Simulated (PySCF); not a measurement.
Species: C5H10FN.
InChI=1S/C5H10FN/c1-5(2,4-6)7-3/h3-4H2,1-2H3

Computed, not measured: PySCF 2.14.0, density-fitted response routines, TDDFT PBE0/def2-SVPD, vertical, gas phase, core orbitals frozen in the response. The structure is a single GFN2-xTB conformer in the gas phase; no vibrational or solvent corrections. Torsions of this conformer, `[CH2:1]=[N:2][C:3]([CH3:4])([CH3:5])[CH2:6][F:7]`: C1–N2–C3–C4 -139°, N2–C3–C6–F7 -68°.

Computed states:

```
state  E (eV)       f
   S1    4.82  0.0017
   S2    6.85  0.0028
   S3    7.40   0.018
   S4    7.52   0.159
   S5    7.64   0.025
   S6    7.86   0.030
```

Broadening: Gaussians 0.3 eV wide at half height, area fixed by f = 4.319×10⁻⁹ ∫ε dν̃. The width is an assumption, not a result. The curve ends short of the highest state used, and states not computed would add to its high-energy end.

Problem. Give the broadened spectrum and its maxima.

Solution. 
λ (nm), ε (L mol⁻¹ cm⁻¹) and a bar:
```
    170.8       2618 ##############################
    174.0        306 ####
    177.2        148 ##
    180.4        248 ###
    183.7        179 ##
    186.9         57 #
    190.1          8 
    193.3          1 
    196.6          0 
    199.8          0 
    203.0          0 
    206.2          0 
    209.4          0 
    212.7          0 
    215.9          0 
    219.1          0 
    222.3          0 
    225.6          0 
    228.8          0 
    232.0          0 
    235.2          0 
    238.4          2 
    241.7          8 
    244.9         26 
    248.1         60 #
    251.3        105 #
    254.5        143 ##
    257.8        153 ##
    261.0        131 #
    264.2         91 #
    267.4         53 #
    270.7         25 
    273.9         10 
    277.1          4 
    280.3          1 
    283.5          0
```

Maxima: 257 nm (4.82 eV), ε about 150, made up of S1 (100%); 181 nm (6.85 eV), ε about 250, made up of S2 (100%) (ε in L mol⁻¹ cm⁻¹; maxima over ε = 5, shares over 10%). At its high-energy end, 7.26 eV, the curve is still rising (ε about 2700, from S3 and S4).

Problem. On this curve, what absorbance would a 10⁻⁴ mol/L sample give at 280 nm over a 1 cm path?

Solution. 280 nm is 4.428 eV, where ε is about 1.3 L mol⁻¹ cm⁻¹, so A = ε c l ≈ 0.00013 (Beer–Lambert, with the gas-phase spectrum and the assumed width).

Problem. What would ε be at 6.85 eV, the highest of these maxima, with half the width (0.15 eV)?

Solution. About 501 L mol⁻¹ cm⁻¹ against 251, a factor of about 2.00; a lone state at its own centre would give exactly 2.

Problem. Does any computed singlet lie in the visible range?

Solution. No computed singlet lies in the visible range (380 to 750 nm); the lowest, at 257 nm, stands 1.56 eV above its violet end (3.26 eV).

Run time: a run of the TDDFT PBE0/def2-SVPD calculation behind this (17 atoms in its input) took 84 s of wall time on one thread of AMD EPYC, with a peak memory of 0.93 GiB. The host was shared, so the time is rough.
